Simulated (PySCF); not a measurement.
# $^{15}$N chemical shifts

PySCF 2.14 calculation with PBE0/pcSseg-1 with gauge-including orbitals and geometry: GFN2-xTB; equivalent nuclei averaged, single conformer, isolated molecule, no relativistic terms.

Shieldings were converted by a linear fit to measured shifts: $^{15}$N (scatter 6.3 ppm rms vs CH3NO2, solution or neat liquid). Occasional misses reach two or three times the rms, and more in compound classes unlike the fitted ones.

Question: Give the $^{15}$N shifts of `C=C[C@@]1(N2CC2)CC[SiH2]1`, `CCCn1nncc1OC`, `N#C[SiH2][SiH2]CCCO`, `CC#C[Si@@H](/C=C\C)NC`, `[H]/N=C/[C@@H]1[C@@H](F)C12CC2`, `C=N/C(Cl)=C/C(F)(F)F`.

Answer: 
```
                                                      compound                             environment  δ (ppm)
                                     C=C[C@@]1(N2CC2)CC[SiH2]1                          amine nitrogen   -355.3
[CH3:1][CH2:2][CH2:3][n:4]1[n:5][n:6][cH:7][c:8]1[O:9][CH3:10]  N5: pyridine-type nitrogen of an azole    -39.2
[CH3:1][CH2:2][CH2:3][n:4]1[n:5][n:6][cH:7][c:8]1[O:9][CH3:10]  N6: pyridine-type nitrogen of an azole    -41.0
[CH3:1][CH2:2][CH2:3][n:4]1[n:5][n:6][cH:7][c:8]1[O:9][CH3:10]          N4: pyrrole-type ring nitrogen   -162.7
                                           N#C[SiH2][SiH2]CCCO                        nitrile nitrogen    -54.0
                                         CC#C[Si@@H](/C=C\C)NC             nitrogen bonded to C, Si, H   -372.4
                                [H]/N=C/[C@@H]1[C@@H](F)C12CC2                          imine nitrogen    -66.0
                                          C=N/C(Cl)=C/C(F)(F)F                          imine nitrogen    -46.5
```

Cost: 6 timed runs behind this (PBE0/pcSseg-1 NMR shielding; inputs of 12 to 22 atoms) took 36 s to 2.8 min of wall time each (median 84 s), on one thread of various Arm Neoverse and Intel Xeon processors (where recorded). Some hosts were shared with other jobs, which can slow a run.
